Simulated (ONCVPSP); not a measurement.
PBE ONCV dataset for Ac, scalar-relativistic all-electron reference.

Input for ONCVPSP 4.0.1:

```
# ATOM AND REFERENCE CONFIGURATION
# atsym  z   nc   nv     iexc    psfile
  Ac 89.00   15    3        4      upf
#
#   n    l    f
    1    0    2.00
    2    0    2.00
    2    1    6.00
    3    0    2.00
    3    1    6.00
    3    2   10.00
    4    0    2.00
    4    1    6.00
    4    2   10.00
    4    3   14.00
    5    0    2.00
    5    1    6.00
    5    2   10.00
    6    0    2.00
    6    1    6.00
    6    2    1.00
    7    0    1.75
    7    1    0.25
#
# PSEUDOPOTENTIAL AND OPTIMIZATION
# lmax
    3
#
#   l,   rc,      ep,       ncon, nbas, qcut
    0    3.35    0.00    4    9    1.90
    1    4.00    0.00    4    7    1.70
    2    3.30    0.00    4    8    3.00
    3    4.00    0.08    4    7    3.10
#
# LOCAL POTENTIAL
# lloc, lpopt,  rc(5),   dvloc0
    4    5    3.15    0.00
#
# VANDERBILT-KLEINMAN-BYLANDER PROJECTORs
# l, nproj, debl
    0    2    1.20
    1    3    1.30
    2    1    3.40
    3    3    3.10
#
# MODEL CORE CHARGE
# icmod, fcfact, rcfact
    0    0.00    0.00
#
# LOG DERIVATIVE ANALYSIS
# epsh1, epsh2, depsh
   -2.00    5.00    0.02
#
# OUTPUT GRID
# rlmax, drl
    6.00    0.01
#
# TEST CONFIGURATIONS
# ncnf
    4
# nvcnf
#   n    l    f
    3
    6    2    1.00
    7    0    2.00
    7    1    0.00
#
    3
    6    2    1.00
    7    0    1.00
    7    1    0.00
#
    3
    6    2    1.00
    7    0    0.00
    7    1    0.00
#
    3
    6    2    2.00
    7    0    0.00
    7    1    0.00
#
```

Command:

```bash
oncvpsp.x < Ac.dat > Ac.out
```

Resulting log (shortened: citation, most of the input echo, consistency checks and plot data are left out):

```
ONCVPSP  (Optimized Norm-Conservinng Vanderbilt PSeudopotential)
scalar-relativistic version 4.0.1

#   n    l    f        energy (Ha)
    1    0    2.00    -3.9367723E+03
    2    0    2.00    -7.2675931E+02
    2    1    6.00    -6.0997558E+02
    3    0    2.00    -1.8123964E+02
    3    1    6.00    -1.4855107E+02
    3    2   10.00    -1.1882365E+02
    4    0    2.00    -4.5043940E+01
    4    1    6.00    -3.4357835E+01
    4    2   10.00    -2.3136991E+01
    4    3   14.00    -1.1065396E+01
    5    0    2.00    -9.6697797E+00
    5    1    6.00    -6.4486340E+00
    5    2   10.00    -2.9572326E+00
    6    0    2.00    -1.5040797E+00
    6    1    6.00    -7.5167514E-01
    6    2    1.00    -9.1887508E-02
    7    0    1.75    -1.5233713E-01
    7    1    0.25    -4.9445333E-02

Reference configufation results
  iterations    23
  all-electron total energy (Ha)   -2.57038511D+04

Begin loop to  construct optimized pseudo wave functions
and semi-local pseudopoentials for all angular momenta

   Wellstate for l =  0  n =  9
     eigenvalue =   1.0477
     asymptotic potential =   1.5477
     half-point radius =  6.6060

Calculating optimized projector #   1

 for l=   0

    Fraction of norm inside rc  0.261179
    Optimizing pswf for qcut=   1.90 a_B^-1,  ecut=   1.81 Ha
    Residual kinetic energy error=  1.92D-04 Ha
 ERROR pspot:  first pseudo wave function has node,          program will stop
 ERROR pspot: try changing psp parameters for this l
```

The run stopped because the optimised pseudo-wave of the first projector has a node, so the radial equation cannot be inverted for a potential.

The run took about 0.84 s on one core of a shared server CPU.
